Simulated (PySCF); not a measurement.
Spectrum to structure. Level of theory: TDDFT CAM-B3LYP/def2-SVPD, vertical, gas phase, core orbitals frozen in the response (PySCF 2.14.0, density-fitted response routines). Geometries: GFN2-xTB, one conformer each.

| state | E (eV) | f | main configurations (H = HOMO, L = LUMO) |
| --- | --- | --- | --- |
| S1 | 5.54 | 0.016 | H→L (68%), H→L+1 (28%) |
| S2 | 5.86 | 0.064 | H→L+1 (65%), H→L (27%) |
| S3 | 6.57 | 0.070 | H→L+2 (76%), H→L+3 (9%) |
| S4 | 7.04 | 0.025 | H-1→L (84%) |
| S5 | 7.19 | 0.047 | H-1→L+1 (62%), H→L+5 (10%) |
| S6 | 7.26 | 0.071 | H→L+5 (44%), H→L+7 (30%), H→L+6 (9%) |
| S7 | 7.30 | 0.143 | H→L+5 (24%), H→L+4 (21%), H→L+7 (17%) |
| S8 | 7.40 | 0.050 | H→L+3 (16%), H→L+6 (16%), H-2→L (13%) |

Triplets computed (Tamm–Dancoff): 5.03, 5.28, 6.21 eV.

Orbital energies (eV): HOMO-3 -10.53, HOMO-2 -10.20, HOMO-1 -9.63, HOMO -8.29, LUMO 0.47, LUMO+1 0.70, LUMO+2 0.92.

Task: Which structure fits?
A. `c1nc[nH]n1`
B. `C=CC[SiH]([SiH3])[SiH3]`
C. `N[Si]([SiH3])([SiH3])C[SiH3]`

Result: C. Its S1, at 5.54 eV, is the lowest among the candidates; the nearest of the others has S1 at 6.33 eV. S1 is HOMO→LUMO (68%), HOMO→LUMO+1 (28%). Löwdin shares by element: HOMO silicon 43% or more, nitrogen 37% (atoms not listed hold the other 20%); LUMO silicon 61% or more, hydrogen 8% or more (atoms not listed hold the other 31%). At the same level the other candidates give, for their lowest levels:
- `C=CC[SiH]([SiH3])[SiH3]`: 6.33 eV (f 0.013); 6.40 eV (f 0.225); 6.76 eV (f 0.030); 6.90 eV (f 0.178); 7.01 eV (f 0.202); T1 4.26 eV; HOMO -8.43, LUMO 0.53 eV
- `c1nc[nH]n1`: 6.43 eV (f 0.006); 7.31 eV (f 0.103); 7.45 eV (f 0.000); 7.51 eV (f 0.004); 7.64 eV (f 0.029); T1 4.91 eV; HOMO -9.34, LUMO 1.11 eV

Conformer computed: `[NH2:1][Si:2]([SiH3:3])([SiH3:4])[CH2:5][SiH3:6]`: N1–Si2–C5–Si6 174°, H–N1–Si2–Si3 -60°, H–N1–Si2–Si3 162°.

Time and hardware: 3 timed runs behind this (TDDFT CAM-B3LYP/def2-SVPD; inputs of 8 to 19 atoms) needed 13 to 82 s of wall time each, on one thread of Arm Neoverse V1 (where recorded). Some hosts were shared with other jobs, which can slow a run.
